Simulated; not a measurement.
U51+, configuration [Kr] 4d5. Calculated with a radial shooting solver on a logarithmic mesh with Libxc functionals: non-relativistic Kohn-Sham, LB94 model potential, spin-polarised, spherical densities, point nucleus; open shells are filled with parallel spins first (spin-orbit coupling, left out, can overturn this in heavy ions); relativity is left out, which matters for an element this heavy.

Radial electron density D(r) = 4 pi r^2 rho(r):

r (bohr)  D(r) (e/bohr)   spin D(r)
0.001124          7.260  -0.0000462
0.001267          8.990  -0.0000572
0.001429          11.09  -0.0000706
0.001611          13.64  -0.0000867
0.001816          16.70   -0.000106
0.002048          20.34   -0.000129
0.002309          24.65   -0.000156
0.002603          29.69   -0.000188
0.002935          35.51   -0.000224
0.003309          42.15   -0.000264
0.003701          49.08   -0.000304
0.004173          57.24   -0.000349
0.004705          66.04   -0.000389
0.005305          75.28   -0.000416
0.005981          84.66   -0.000414
0.006744          93.81   -0.000350
0.007604          102.3   -0.000165
0.008573          109.5    0.000254
0.009666          115.1     0.00111
0.0109            118.5     0.00279
0.01229           119.8     0.00600
0.01385           118.9      0.0120
0.01562           116.5      0.0229
0.01761           113.6      0.0426
0.01986           111.5      0.0774
0.02239           111.8       0.138
0.02525           115.7       0.239
0.02846           123.7       0.407
0.03209           135.2       0.674
0.03618           148.5        1.08
0.0408            160.6        1.69
0.046             168.4        2.54
0.05186           169.7        3.65
0.05848           164.2        4.99
0.06593           154.4        6.45
0.07434           144.8        7.78
0.08382           140.2        8.62
0.0945            142.8        8.58
0.1066            150.1        7.37
0.1201            155.6        5.08
0.1355            151.8        2.33
0.1527            135.0       0.281
0.1708            110.4       0.214
0.1926            83.53        2.97
0.2172            65.38        8.39
0.2448            59.53        14.8
0.2761            61.17        19.7
0.3113            61.28        21.1
0.3509            53.77        18.6
0.3957            39.34        13.5
0.4461            23.42        8.02
0.503             11.14        3.85
0.5672            4.153        1.47
0.6395            1.185       0.433
0.721            0.2521      0.0962
0.8129          0.03876      0.0156
0.9166         0.004153     0.00178
1.033         0.0002976    0.000137

D(r) has 4 maxima, at r = 0.0124, 0.0498, 0.123, 0.294 bohr, and minima at 0.0208, 0.0852, 0.247 bohr, inside which lie 1.90, 11.49, 29.45 electrons.

Cost: the run behind this took 0.14 s of wall time on one thread (processor not recorded).
